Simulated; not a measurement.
Gas-phase electronic energies from the program, PBE0-D4/def2-TZVP geometries. CCSD(T)/CBS is the MP2 limit (def2-TZVPP, def2-QZVPP) plus CCSD(T) − MP2 in def2-TZVPP, frozen cores. This one scheme is used for every species. DFT in def2-TZVPP. Elements past krypton have def2 core potentials. For I outer-core shells are correlated without core-valence functions, which leaves a few kJ/mol of doubt a bond. One conformer a species, not always the lowest. Close contacts that the SMILES don't draw, and that count in the energies: Al···I 2.87 Å in `I[CH2][Al]1[CH2][CH2]1`.

Reaction (ligand exchange at the Al–C bond): `I[CH2][Al]1[CH2][CH2]1` + NH₃ → `[NH2][Al]1[CH2][CH2]1` + `CI`

(1) Is it downhill or uphill in electronic energy at CCSD(T)/CBS, and by how much? (Estimate.)

(2) What do these levels give: r2SCAN-D4, ωB97M-V, B2PLYP, PBE0, MP2/def2-QZVPP, CCSD/CBS(def2)? (An estimate is asked.)

Largest T1 diagnostic among the species: 0.011.

Answers

(1) The program gave: Downhill: ΔE = -0.71 eV.

(2) Computed: r2SCAN-D4 -0.72, ωB97M-V -0.77, B2PLYP -0.82, PBE0 -0.73, MP2/def2-QZVPP -0.71, CCSD/CBS(def2) -0.76 eV.

In def2-TZVPP, CCSD(T) changes the Hartree–Fock value by +0.25 eV (the triples alone add +0.06 eV) and MP2 changes it by +0.26 eV. From PBE to PBE0 (25 % exact exchange), in def2-TZVPP and without D4, ΔE moves by −0.04 eV.

Wall-clock times of runs on species here (4 to 11 atoms): PBE0-D4/def2-TZVPP single point (4 runs), 0.46 to 3.4 s each; CCSD(T)/def2-QZVPP single point (2 runs), 10 to 63 s each. They ran on 2 to 4 threads of various AMD EPYC, Arm Neoverse and Intel Xeon processors. The hosts were shared, and the program was a development build.
